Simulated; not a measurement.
CH5AlCl2S (SMILES S.[CH3][Al]([Cl])[Cl]), singlet, at the geometry of the source list; the program with SC-NEVPT2/STO-3G, CASSCF(4,5).

Here is a job for the program.
Input:
```yaml
crystal:
  periodic: [false, false, false]
  atoms:
    - {symbol: Al, position_ang: [0.98480000, -0.19850000, 0.05270000]}
    - {symbol: Cl, position_ang: [2.12360000, -1.24930000, -1.27880000]}
    - {symbol: Cl, position_ang: [1.23700000, -0.64560000, 2.04690000]}
    - {symbol: C, position_ang: [0.07910000, 1.50840000, -0.42520000]}
    - {symbol: H, position_ang: [-0.65320000, 1.81430000, 0.32480000]}
    - {symbol: H, position_ang: [-0.44200000, 1.45140000, -1.38380000]}
    - {symbol: H, position_ang: [0.77710000, 2.34050000, -0.51670000]}
    - {symbol: S, position_ang: [-1.31900000, -1.63200000, -0.21780000]}
    - {symbol: H, position_ang: [-0.87920000, -2.50700000, 0.68220000]}
    - {symbol: H, position_ang: [-1.90810000, -0.88220000, 0.71560000]}
basis:
  gaussian:
    orbitals: STO-3G
magnetization: {spin_polarized: false}
correlation: {method: sc_nevpt2, electrons: all, active_space: {window: {electrons: 4, orbitals: 5}}}
```

It wrote (shortened):

```
Functional definition: HF
520 factors; integrals over basis functions are off by at most 7.1e-5 eV
mean field evaluation 1: about -43043.0451 eV, gradient 2.0e1 eV
mean field evaluation 2: about -43043.1136 eV, gradient 2.0e1 eV
mean field evaluation 4: about -43045.0525 eV, gradient 9.8e-1 eV
mean field evaluation 8: about -43045.0583 eV, gradient 8.3e-7 eV
mean field -43045.05826531 eV, -1581.8767142618 hartree, gradient 2.9e-6 eV, S^2 0.000000; 0 other end points of the search recorded, 0 dependent functions left out
reference -43045.05826531 eV, -1581.8767142618 hartree; 37, 37 occupied and 9, 9 virtual orbitals, 520 factors
state -43046.10405636 eV, -1581.9151463739 hartree
state -43046.10405636 eV, -1581.9151463739 hartree; corrected -43048.69918878 eV, -1582.0105157312 hartree
state -43045.95818934 eV, -1581.9097858599 hartree
state -43045.95818934 eV, -1581.9097858599 hartree; corrected -43048.63321628 eV, -1582.0080912869 hartree
state -43046.10405636 eV, -1581.9151463739 hartree; corrected -43048.69918878 eV, -1582.0105157312 hartree
WARN: 1 active orbitals are nearly empty or full. The corrections depend on them more than the energy does, and are more stable in an active space without them
Total energy: -43048.69918878 eV, -1582.0105157312 hartree
```
